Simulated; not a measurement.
`[SiH3][Ga]([Cl])[Cl]` + `CBN` → `CBN[SiH3]` + `[Cl][GaH][Cl]`  (cleavage of the Si–Ga bond)

Gas-phase electronic energies from the program, PBE0-D4/def2-TZVP geometries. CCSD(T)/CBS is the MP2 limit (def2-TZVPP, def2-QZVPP) plus CCSD(T) − MP2 in def2-TZVPP, frozen cores. DFT in def2-TZVPP. B3LYP here is the variant with VWN-RPA as its local correlation; programs differ in this. For Ga outer-core shells are correlated without core-valence functions, which leaves a few kJ/mol of doubt a bond. Scalar relativity is left out up to krypton. One conformer a species, not always the lowest.

```
             level  ΔE (kcal/mol)
           ωB97M-V           -2.4
              BLYP            1.5
              PBE0            1.3
             B3LYP            0.0
           LC-ωPBE           -1.2
RPA@PBE/def2-TZVPP           -2.3
     HF/def2-TZVPP           -5.2
   CCSD/def2-TZVPP           -2.4
```

Task: What does CCSD(T)/CBS give? (Estimate.)

Result: Computed: -1.8 kcal/mol. The listed levels differ from it by -0.6, 3.3, 3.1, 1.8, 0.6, -0.5, -3.4, -0.6 kcal/mol.

Largest T1 diagnostic among the species: 0.012.

From PBE to PBE0 (25 % exact exchange), in def2-TZVPP and without D4, ΔE moves by −1.7 kcal/mol. In def2-TZVPP, CCSD(T) changes the Hartree–Fock value by +3.2 kcal/mol (the triples alone add +0.4 kcal/mol) and MP2 changes it by +2.0 kcal/mol.

CCSD(T)/CBS has its own doubt, a few kJ/mol and more with outer-core shells, so smaller differences from it don't rank the levels.

Wall-clock times of runs on species here (4 to 12 atoms): LC-wPBE/def2-TZVPP single point (2 runs), 3.2 to 3.8 s each on 2 threads; PBE0-D4/def2-TZVP vibrational analysis (4 runs), 37 s to 2.7 min each on 2 threads, plus one NVIDIA H100 GPU for one of the runs. They ran on AMD EPYC 7R13 or Arm Neoverse V2 (where recorded). Some hosts and some GPUs were shared, and the program was a development build.
